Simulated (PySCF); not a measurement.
Protons, H atoms and electrons added to or taken from c1ccncc1. Gas-phase values, no solvent. One relaxed conformer stands for each flexible species; it need not be the lowest. Strings in code marks are SMILES.

Quantity: electronic energy of isomers of C5H6N (charge +1) relative to `c1cc[nH+]cc1`, in kJ/mol.

Level 1: B3LYP-D3(BJ)/def2-TZVP // PBE0-D4/def2-TZVP (PySCF)
Level 2: PBE-D3(BJ)/def2-TZVP // PBE0-D4/def2-TZVP (PySCF)
Level 3: B3LYP/6-31G* // PBE0-D4/def2-TZVP (PySCF)
Level 4: SVWN5/6-31G* // PBE0-D4/def2-TZVP (PySCF)

```json
[
 {"species": "`C1=CN=C[CH+]C1` (not the most basic site)", "level 1": "273.1", "level 2": "262.9", "level 3": "265.2", "level 4": "268.7"},
 {"species": "`C1=CN=CC[CH+]1` (not the most basic site)", "level 1": "221.2", "level 2": "219.6", "level 3": "213.5", "level 4": "227.5"},
 {"species": "`C1=CC[N+]C=C1` (not the most basic site)", "level 1": "248.0", "level 2": "241.3", "level 3": "239.3", "level 4": "247.8"}
]
```
